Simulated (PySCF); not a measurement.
Constitutional and geometric isomers with formula CH6OSi. Gas-phase values, no solvent. One relaxed conformer stands for each flexible species; it need not be the lowest. Strings in code marks are SMILES.

The S1 excitation (TDA) from two functionals at the same geometries (r2SCAN-D4/def2-TZVP), both in PySCF: PBE-D3(BJ)/def2-TZVP and r2SCAN-D4/def2-TZVP. Excitations are Tamm–Dancoff values on a coarser integration grid. The basis has no diffuse functions, so Rydberg states are missing or too high.

```
species                              PBE-D3(BJ)/def2-TZVP (eV)  r2SCAN-D4/def2-TZVP (eV)
-----------------------------------  -------------------------  ------------------------
`C([SiH3])O` (H–O–C–Si torsion 60°)                       5.78                      6.55
`CO[SiH3]`                                                6.18                      6.88
`C[SiH2]O` (C–Si–O–H torsion 70°)                         6.66                      7.49
```

Over these rows, drawn at random from the members with no instability flagged (it was tested for open shells, ions and some series alone), PBE minus r2SCAN-D4: mean -0.77 eV, from -0.82 eV to -0.71 eV.
